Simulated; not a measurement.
Q: Species: Bk65+. Configuration: [Ar] 3d10 4s2 4p2. All-electron calculation, Dirac Kohn-Sham, PBE, spin-unpolarised, spherical densities, point nucleus; open shells fill j = l - 1/2 first. Program: a radial shooting solver on a logarithmic mesh with Libxc functionals. Some entries of the table are withheld. Estimate them.

| orbital | occ. | eigenvalue (hartree) | <r^2> (bohr^2) |
|---|---|---|---|
| 1s1/2 | 2 | -5003.671 | 0.0002238 |
| 2s1/2 | 2 | (1) | (2) |
| 2p1/2 | 2 | -1043.589 | (3) |
| 2p3/2 | 4 | -859.0224 | (4) |
| 3s1/2 | 2 | -380.1461 | 0.02050 |
| 3p1/2 | 2 | -366.5085 | (5) |
| 3p3/2 | 4 | -321.5923 | (6) |
| 3d3/2 | 4 | -301.5144 | (7) |
| 3d5/2 | 6 | -292.5397 | (8) |
| 4s1/2 | 2 | (9) | 0.07901 |
| 4p1/2 | 2 | -180.7741 | 0.07636 |
| 4p3/2 | 0 | -165.0218 | 0.09198 |

A: 
(1) 2s1/2 eigenvalue (hartree): -1074.894
(2) 2s1/2 <r^2> (bohr^2): 0.003258
(3) 2p1/2 <r^2> (bohr^2): 0.002219
(4) 2p3/2 <r^2> (bohr^2): 0.003368
(5) 3p1/2 <r^2> (bohr^2): 0.01826
(6) 3p3/2 <r^2> (bohr^2): 0.02374
(7) 3d3/2 <r^2> (bohr^2): 0.01753
(8) 3d5/2 <r^2> (bohr^2): 0.01895
(9) 4s1/2 eigenvalue (hartree): -186.8000

Timing: the run behind this took 0.13 s of wall time on one thread (processor not recorded).
